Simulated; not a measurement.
Input (r2SCAN/def2-TZVP):

Input:
```yaml
crystal:
  periodic: [false, false, false]
  atoms:
    - {symbol: Sr, position_ang: [-0.00000000, -0.00000000, -0.76713990]}
    - {symbol: Cl, position_ang: [0.00000000, 0.00000000, 1.71478330]}
basis:
  gaussian:
    orbitals: def2-TZVP
hamiltonian:
  xc: {name: r2SCAN}
total_charge: 1
relax: {f_tol: 0.003, max_steps: 100}
```

End of the output:

```
the calculation of the forces begins
reference -13354.55930729 eV, -490.7710024976 hartree; 13, 13 occupied and 57, 57 virtual orbitals, 569 factors
relax step   1: F+E_penalty+E_count = -13354.55929284 eV  Δ(F+E_penalty+E_count) = +0.000e0 eV  max|allowed force component| = 1.397e-1 eV/Å  Δτ_max = 0.0000 Å  (26 SCF iters, accepted)
these checks for a lower state are left out or cut short: starts, cluster_reference, orbital_swaps, neighbouring_geometries, increment
integrals: 0.02 GiB planned
569 factors; their error is unknown
mean field: 0.15 GiB planned
mean field -13354.55961858 eV, -490.7710139372 hartree, gradient 2.0e-5 eV, S^2 0.000000; 0 other end points of the search recorded, 0 dependent functions left out
the calculation of the forces begins
reference -13354.55963280 eV, -490.7710144597 hartree; 13, 13 occupied and 57, 57 virtual orbitals, 569 factors
relax step   2: F+E_penalty+E_count = -13354.55961858 eV  Δ(F+E_penalty+E_count) = -3.257e-4 eV  max|allowed force component| = 1.111e-1 eV/Å  Δτ_max = 0.0102 Å  (29 SCF iters, accepted)
these checks for a lower state are left out or cut short: starts, cluster_reference, orbital_swaps, neighbouring_geometries, increment
integrals: 0.02 GiB planned
569 factors; their error is unknown
mean field: 0.15 GiB planned
mean field evaluation 32: about -13354.5601 eV, gradient 2.0e-5 eV
mean field -13354.56010769 eV, -490.7710319118 hartree, gradient 2.0e-5 eV, S^2 0.000000; 0 other end points of the search recorded, 0 dependent functions left out
the calculation of the forces begins
reference -13354.56012202 eV, -490.7710324381 hartree; 13, 13 occupied and 57, 57 virtual orbitals, 569 factors
relax step   3: F+E_penalty+E_count = -13354.56010769 eV  Δ(F+E_penalty+E_count) = -4.891e-4 eV  max|allowed force component| = 6.297e-4 eV/Å  Δτ_max = 0.0045 Å  (29 SCF iters, accepted)
integrals: 0.02 GiB planned
569 factors; their error is unknown
mean field: 0.15 GiB planned
mean field -13354.56010769 eV, -490.7710319118 hartree, gradient 2.0e-5 eV, S^2 0.000000; 1 other end points of the search recorded, 0 dependent functions left out
the calculation of the forces begins
reference -13354.56012202 eV, -490.7710324381 hartree; 13, 13 occupied and 57, 57 virtual orbitals, 569 factors
Total energy: -13354.56012202 eV, -490.7710324381 hartree
Atom 0 at    -0.000000     0.000000    -0.761375 Å, force    -0.000000    -0.000000     0.000630 eV/Å
Atom 1 at     0.000000    -0.000000     1.709018 Å, force    -0.000000     0.000000    -0.000630 eV/Å
Dipole moment:     0.000000     0.000000    -1.983551 e Å
```
